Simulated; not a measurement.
F$_{6}$Nb (SMILES [F][Nb-]([F])([F])([F])([F])[F]), charge -1, singlet, geometry from GFN2-xTB (such geometries of metal compounds can be far from the true shape) (all electrons, no relativity) (a gas-phase anion, which may not be bound at this level); B3LYP/3-21G.

This input is right and runs as meant.

Here is a job for the program.
Input:
```yaml
crystal:
  periodic: [false, false, false]
  atoms:
    - {symbol: Nb, position_ang: [0.00000000, 0.00000000, -0.00000000]}
    - {symbol: F, position_ang: [1.11527446, -0.47737769, -1.40718583]}
    - {symbol: F, position_ang: [-1.11527446, 0.47737769, 1.40718583]}
    - {symbol: F, position_ang: [-1.17152260, 0.79987238, -1.19984896]}
    - {symbol: F, position_ang: [-0.91410953, -1.60754884, -0.17913416]}
    - {symbol: F, position_ang: [0.91410953, 1.60754884, 0.17913416]}
    - {symbol: F, position_ang: [1.17152260, -0.79987238, 1.19984896]}
basis:
  gaussian:
    orbitals: 3-21G.json
hamiltonian:
  xc: b3lyp
total_charge: -1
```
The basis file holds 3-21G in the JSON format of the Basis Set Exchange.

It converges to -4334.30321 Eh.

Edit:
```diff
 total_charge: -1
+magnetization: {spin_polarized: true, initial_magnetization: 2}
```

Task: What does the program do after this edit?

Result: 2 unpaired electrons were typed, another state of the same parity. The run ends without an error, but with the wrong result: -4334.07683 Eh against -4334.30321 Eh for the correct input (142.1 kcal/mol). Signs: <S^2> 2.00 in place of 0.00.

Edit:
```diff
 total_charge: -1
+scf:
+  occupations: {method: fixed}
```

Task: What does the program do after this edit?

Result: A plane-wave key was typed in a Gaussian-basis run. The program stops before any SCF cycle: `Error: invalid value for 'basis.gaussian': such a run doesn't read scf.occupations; remove what it names`.

Edit:
```diff
   atoms:
-    - {symbol: Nb, position_ang: [0.00000000, 0.00000000, -0.00000000]}
+    - {symbol: Nb, position: [0.00000000, 0.00000000, -0.00000000]}
```

Task: What happens when this is run?

Result: position was typed without its unit. The program stops before any SCF cycle: `Error: invalid value for 'crystal.atoms': an atom of a molecule in open space has symbol and position_ang alone`.

Edit:
```diff
 total_charge: -1
+magnetization: {spin_polarized: true, initial_magnetization: 1}
```

Task: What does the program do after this edit?

Result: initial_magnetization was given the multiplicity, not the unpaired electrons. The program stops before any SCF cycle: `Error: a molecule whose nuclei and cores have a total charge of 95 cannot have a net charge of -1 together with 1 unpaired electrons`.
